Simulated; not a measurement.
The numbers below are computed, except where a source is named.
Fractional charge and spin in the 6p shell of radium: the spin-up occupation runs from 2 to 3 and the spin-down occupation from 2 to 3; the fullest corner is Ra, [Hg] 7s2 6p(up 3, down 3). Code: a radial shooting solver on a logarithmic mesh with Libxc functionals. Model: scalar-relativistic Kohn-Sham, PBE, spin-polarised, spherical densities, finite nucleus; Fermi nuclear charge, rms radius of each element as measured or else 0.836 A^(1/3) + 0.57 fm. Energy (eV) minus the two flat planes that join the four corners (they meet along the diagonal where the two added fractions sum to one electron); zero is where a piecewise linear energy would lie.

\begin{tabular}{lrrr}
down \ up & 2 & 2.5 & 3 \\ \hline
2 & 0.000 & -1.154 & 0.000 \\
2.5 & -1.154 & 0.183 & -1.036 \\
3 & 0.000 & -1.036 & 0.000 \\
\end{tabular}

Corners above the fullest one (they belong to Ra+ and the next ion): (up 3, down 2) 20.626 eV, (up 2, down 3) 20.626 eV, (up 2, down 2) 50.767 eV. With half an added electron in each spin the energy lies 0.183 eV from the planes, and with half an added electron in spin up alone -1.154 eV. The planes are only a guide here: the flat-plane condition holds for ground states with one frontier orbital, while this shell lies below other occupied shells, so the corners above the fullest one are inner-hole states and not the ground states of those ions.

Timing: 6 timed runs behind this took 0.35 to 0.37 s of wall time each (median 0.35 s), on one thread (processor not recorded).
